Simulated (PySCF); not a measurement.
Identify the unknown among the candidates.

All candidates are C7H10NS (charge +1).

| technique | computed result |
| --- | --- |
| 1H NMR | chemical shifts (computed TMS as zero) by class: 8.90 (1 H), 7.92 (1 H), 6.81 (1 H), 5.83 (1 H), 4.41 (3 H), 2.54 (3 H) ppm [GIAO PBE0/pcSseg-1] |
| NMR, other nuclei | isotropic shieldings of nuclei other than C and H, by class: 32 (1 N), 219 (1 S) ppm [GIAO PBE0/pcSseg-1] |
| Rotational structure | rotational constants A, B, C: 2.356, 1.122, 0.836 GHz [GFN2-xTB] |
| 13C NMR | chemical shifts (computed TMS as zero) by class: 163.8 (1 C), 159.0 (1 C), 139.5 (1 C), 138.6 (1 C), 133.0 (1 C), 39.7 (1 C), 28.1 (1 C) ppm [GIAO PBE0/pcSseg-1] |

The electronic properties come from PySCF, for the isolated species, density fitting. Levels stand in brackets. The structure is a single GFN2-xTB conformer in the gas phase; no vibrational or solvent corrections. NMR classes are plain means over equivalent atoms (diastereotopic ones count apart unless rotation or inversion swaps them), as if these changed places fast.

**Question.** Which candidate is it?
A. `C=C(C)c1csc[n+]1C`
B. `C[n+]1csc(C2CC2)c1`
C. `CSc1ccc[nH+]c1C`

**Answer.** A. It is `C=C(C)c1csc[n+]1C`. Numbering: `[CH2:1]=[C:2]([CH3:3])[c:4]1[cH:5][s:6][cH:7][n+:8]1[CH3:9]`. 7 carbons fall into 7 classes; from least to most shielded: aromatic CH next to a ring nitrogen [C7] (163.8 ppm), substituted aromatic carbon [C4] (159.0 ppm), fully substituted alkene carbon [C2] (139.5 ppm), terminal =CH2 carbon [C1] (138.6 ppm), aromatic CH next to a ring sulfur [C5] (133.0 ppm), N-methyl carbon [C9] (39.7 ppm), allylic carbon [C3] (28.1 ppm). Hydrogen classes from least to most shielded: 1 H on an aromatic CH next to a ring nitrogen, C7 (8.90 ppm), 1 H on an aromatic CH next to a ring sulfur, C5 (7.92 ppm), 1 H on a terminal =CH2 carbon, C1 (6.81 ppm), 1 H on a terminal =CH2 carbon, C1 (5.83 ppm), 3 H on an N-methyl carbon, C9 (4.41 ppm, a mean of values up to 0.7 ppm apart in this geometry), 3 H on an allylic carbon, C3 (2.54 ppm, a mean of values up to 0.5 ppm apart in this geometry). The other shieldings belong to: 32 ppm, three-coordinate ring nitrogen [N8]; 219 ppm, ring sulfur [S6]. The optimised geometry has point group C1 and is an asymmetric top.

The others, at the same levels:
- `CSc1ccc[nH+]c1C` fails: its computed 13C shifts are 158.1 (1 C), 155.3 (1 C), 146.6 (1 C), 137.0 (1 C), 133.1 (1 C), 23.0 (1 C), 19.3 (1 C) ppm, 1H shifts are 10.28 (1 H), 8.26 (1 H), 8.19 (1 H), 8.12 (1 H), 3.01 (3 H), 2.92 (3 H) ppm and smallest rotational constant is 0.780 GHz (against 0.836 GHz).
- `C[n+]1csc(C2CC2)c1` fails: it has 6 carbon classes against 7; its computed 13C shifts are 174.6 (1 C), 158.6 (1 C), 135.0 (1 C), 41.5 (1 C), 26.4 (2 C), 16.4 (1 C) ppm, 1H shifts are 8.46 (1 H), 7.86 (1 H), 4.36 (3 H), 2.43 (1 H), 2.23 (2 H), 1.07 (2 H) ppm and rotational constant A is 3.536 GHz (against 2.356 GHz).

Each candidate is one conformer, not necessarily the lowest. Dipoles, sizes and rotational constants follow the conformer. The torsions of the flexible species, by atom-mapped SMILES:
- `[CH2:1]=[C:2]([CH3:3])[c:4]1[cH:5][s:6][cH:7][n+:8]1[CH3:9]`: C1–C2–C4–C5 128°
- `[CH3:1][S:2][c:3]1[cH:4][cH:5][cH:6][nH+:7][c:8]1[CH3:9]`: C1–S2–C3–C4 -1°
- `[CH3:1][n+:2]1[cH:3][s:4][c:5]([CH:6]2[CH2:7][CH2:8]2)[cH:9]1`: S4–C5–C6–C7 36°

Cost: 3 timed runs behind this (PBE0/pcSseg-1 NMR shielding; inputs of 19 atoms) took 30 to 46 s of wall time each, on one thread of Arm Neoverse V2 (where recorded). Some hosts were shared with other jobs.
